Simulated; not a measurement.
Values are calculated unless marked as measured or tabulated.
Neutral bromine, 35 electrons, occupied as [Ar] 3d10 4s2 4p5.

Code: a radial shooting solver on a logarithmic mesh with Libxc functionals. Model: scalar-relativistic Kohn-Sham, SCAN, spin-unpolarised, spherical densities, finite nucleus; meta-GGA in the generalised Kohn-Sham scheme; Fermi nuclear charge, rms radius 4.1629 fm.

Energy parts (hartree):
| part | energy |
|---|---|
| total | -2607.06323 |
| kinetic | 2663.52778 |
| electron-nucleus | -6286.21217 |
| Hartree | 1108.34284 |
| exchange-correlation | -92.72168 |

Orbitals (lengths in bohr, moments of r in powers of bohr; r(90%) holds 90 % of the orbital's charge):
1s: occ. 2; eigenvalue (hartree) -490.7055; <1/r> 35.65; r(90%) 0.0765
2s: occ. 2; eigenvalue (hartree) -64.23629; <1/r> 7.914; r(90%) 0.293
2p: occ. 6; eigenvalue (hartree) -56.56284; <1/r> 7.729; r(90%) 0.270
3s: occ. 2; eigenvalue (hartree) -8.98293; <1/r> 2.599; r(90%) 0.818
3p: occ. 6; eigenvalue (hartree) -6.52910; <1/r> 2.442; r(90%) 0.859
3d: occ. 10; eigenvalue (hartree) -2.49616; <1/r> 2.152; r(90%) 0.972
4s: occ. 2; eigenvalue (hartree) -0.77018; <1/r> 0.7867; r(90%) 2.52
4p: occ. 5; eigenvalue (hartree) -0.30036; <1/r> 0.6312; r(90%) 3.23

The highest occupied level is 4p at -8.173 eV. The density falls to 0.001 e/bohr^3 at r = 4.13 bohr. Summed over all electrons, <r^2> = 39.75 bohr^2, which gives a Langevin (diamagnetic) susceptibility term of -31.5 x 10^-6 cm^3/mol. The electron density at the nucleus is 4.495e+04 e/bohr^3 (large components only).

The calculation behind this took 0.09 s of wall time on one thread (processor not recorded).
